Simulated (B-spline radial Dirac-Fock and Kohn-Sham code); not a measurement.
Binding energies of Rf⁷³⁺ at several levels of theory

System: the Rf⁷³⁺ ion, configuration 1s2 2s2 2p6 3s2 3p6 3d10 4s2 4p1 (predicted ground configuration).

The density-functional columns are spherical, spin-unpolarised Dirac-Kohn-Sham results without Breit or QED terms: −ε is minus the orbital energy of the initial state and ΔSCF the difference of two total energies. The reference in the last column comes from relaxed Dirac-Fock hole states (ΔSCF) with Breit and QED corrections and a finite nucleus. All numbers are from a radial atomic solver, in eV; a selection of levels is shown. The Kohn-Sham columns are given as differences from the reference. For the 1s level of heavy atoms much of the gap between ΔSCF and the reference is the Breit and QED part, -1142.7 eV here; for other levels the error of the functional can be larger.

```
     level  LDA −ε − DF  LDA ΔSCF − DF  Dirac-Fock
    K (1s)       +150.6        +1159.5    161982.9
   L1 (2s)       -218.5          +17.5     36050.4
L2 (2p1/2)       -109.4         +192.6     35069.2
L3 (2p3/2)       -191.6          +33.2     27932.1
   M1 (3s)       -151.5          -55.7     12985.4
M2 (3p1/2)       -111.9           -9.0     12548.9
M3 (3p3/2)       -116.7          -28.7     10763.9
M4 (3d3/2)        -87.4          +15.1     10136.4
M5 (3d5/2)        -93.1           +5.0      9802.1
   N1 (4s)        -21.6          +26.9      6380.2
 N2,3 (4p)        -31.9          +14.1      5785.8
```

Values without a named source are computed, but for edge energies of neutral atoms, which are taken from tables.
